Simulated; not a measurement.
The numbers below are computed, except where a source is named.
All-electron atom: Ac17+ in [Xe] 4f14 5d4 (the NIST ground configuration).

Level of theory: scalar-relativistic Kohn-Sham, BLYP, spin-polarised, spherical densities, finite nucleus; open shells are filled with parallel spins first (spin-orbit coupling, left out, can overturn this in heavy ions); Fermi nuclear charge, rms radius 5.6697 fm (a radial shooting solver on a logarithmic mesh with Libxc functionals).

Energy parts (eV):
| part | energy |
|---|---|
| total | -696547.66 |
| kinetic | 808093.58 |
| electron-nucleus | -1729580.47 |
| Hartree | 236736.31 |
| exchange-correlation | -11797.08 |

Orbitals (lengths in bohr, moments of r in powers of bohr; r(max) is where P^2 peaks; r(90%) holds 90 % of the orbital's charge):
| orbital | occ. | eigenvalue (eV) | r(max) | <r> | <r^2> | r(90%) |
|---|---|---|---|---|---|---|
| 1s up | 1 | -107338.6 | 0.008618 | 0.01433 | 0.0002873 | 0.0264 |
| 1s down | 1 | -107338.6 | 0.008618 | 0.01433 | 0.0002873 | 0.0264 |
| 2s up | 1 | -20094.29 | 0.05080 | 0.06021 | 0.004310 | 0.0939 |
| 2s down | 1 | -20093.38 | 0.05080 | 0.06021 | 0.004310 | 0.0939 |
| 2p up | 3 | -16939.78 | 0.04302 | 0.05561 | 0.003790 | 0.0909 |
| 2p down | 3 | -16939.00 | 0.04302 | 0.05561 | 0.003789 | 0.0909 |
| 3s up | 1 | -5259.420 | 0.1435 | 0.1552 | 0.02760 | 0.228 |
| 3s down | 1 | -5259.030 | 0.1435 | 0.1552 | 0.02759 | 0.228 |
| 3p up | 3 | -4375.357 | 0.1454 | 0.1587 | 0.02923 | 0.237 |
| 3p down | 3 | -4374.929 | 0.1454 | 0.1587 | 0.02923 | 0.237 |
| 3d up | 5 | -3567.235 | 0.1187 | 0.1441 | 0.02428 | 0.223 |
| 3d down | 5 | -3566.546 | 0.1187 | 0.1441 | 0.02428 | 0.223 |
| 4s up | 1 | -1550.949 | 0.3200 | 0.3372 | 0.1282 | 0.482 |
| 4s down | 1 | -1550.083 | 0.3201 | 0.3372 | 0.1282 | 0.482 |
| 4p up | 3 | -1260.862 | 0.3403 | 0.3615 | 0.1483 | 0.522 |
| 4p down | 3 | -1260.041 | 0.3404 | 0.3614 | 0.1482 | 0.522 |
| 4d up | 5 | -955.1434 | 0.3436 | 0.3755 | 0.1622 | 0.556 |
| 4d down | 5 | -954.1696 | 0.3437 | 0.3753 | 0.1620 | 0.555 |
| 4f up | 7 | -626.3351 | 0.3004 | 0.3744 | 0.1643 | 0.582 |
| 4f down | 7 | -625.2455 | 0.3004 | 0.3737 | 0.1636 | 0.580 |
| 5s up | 1 | -573.7184 | 0.6651 | 0.6932 | 0.5352 | 0.972 |
| 5s down | 1 | -569.0990 | 0.6629 | 0.6910 | 0.5322 | 0.970 |
| 5p up | 3 | -480.5794 | 0.7309 | 0.7640 | 0.6516 | 1.08 |
| 5p down | 3 | -475.3144 | 0.7285 | 0.7626 | 0.6497 | 1.08 |
| 5d up | 4 | -375.6935 | 0.8110 | 0.8567 | 0.8238 | 1.22 |
| 5d down | 0 | -370.2187 | 0.8091 | 0.8578 | 0.8271 | 1.22 |
| 6s up | 0 | -290.9903 | 1.258 | 1.259 | 1.758 | 1.74 |
| 6s down | 0 | -288.4753 | 1.266 | 1.273 | 1.794 | 1.76 |
| 6p up | 0 | -254.3752 | 1.389 | 1.384 | 2.126 | 1.91 |
| 6p down | 0 | -252.8537 | 1.402 | 1.399 | 2.170 | 1.93 |

The highest occupied level is 5d up at -375.69 eV. Spin moment in Bohr magnetons: 4. For comparison, the ionisation energy in NIST's Atomic Spectra Database is 390 eV (theoretical). In exact Kohn-Sham theory the highest level is minus the ionisation energy, but local and semilocal functionals leave it too shallow, through self-interaction and a potential that decays too fast; potentials with the right tail come closer. The spin density at the nucleus is -71.55 e/bohr^3 (1s -1.75, 2s -15.37, 3s 0.85, 4s 14.14, 5s -69.43). The density falls to 0.001 e/bohr^3 at r = 1.90 bohr.

Timing: the calculation behind this took 0.27 s on one thread (processor not recorded).
